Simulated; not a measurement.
Question: The protactinium ion Pa48+, configuration [Kr] 4d7. All-electron calculation, non-relativistic Kohn-Sham, PBE, spin-polarised, spherical densities, point nucleus; open shells are filled with parallel spins first (spin-orbit coupling, left out, can overturn this in heavy ions); relativity is left out, which matters for an element this heavy. Program: a radial shooting solver on a logarithmic mesh with Libxc functionals. Some entries of the table are withheld. Estimate them.

orbital,occ.,eigenvalue (hartree),<r^2> (bohr^2)
1s up,1,-3693.217,0.0003689
1s down,1,-3693.213,0.0003689
2s up,1,-708.9952,0.005667
2s down,1,-708.8172,0.005667
2p up,3,-688.4493,0.004163
2p down,3,-688.3119,0.004162
3s up,1,-238.7394,0.03339
3s down,1,-238.6449,0.03335
3p up,3,-229.0353,0.03041
3p down,3,-228.9438,0.03038
3d up,5,(1),0.02296
3d down,5,(2),0.02296
4s up,1,-110.8162,0.1286
4s down,1,-110.4877,0.1288
4p up,3,-106.3625,0.1262
4p down,3,-106.0289,0.1264
4d up,5,(3),0.1180
4d down,2,(4),0.1182

Answer: 
(1) 3d up eigenvalue (hartree): -211.1375
(2) 3d down eigenvalue (hartree): -211.0056
(3) 4d up eigenvalue (hartree): -98.37011
(4) 4d down eigenvalue (hartree): -98.02392

Time and hardware: the calculation behind this took 0.15 s of wall time on one thread (processor not recorded).
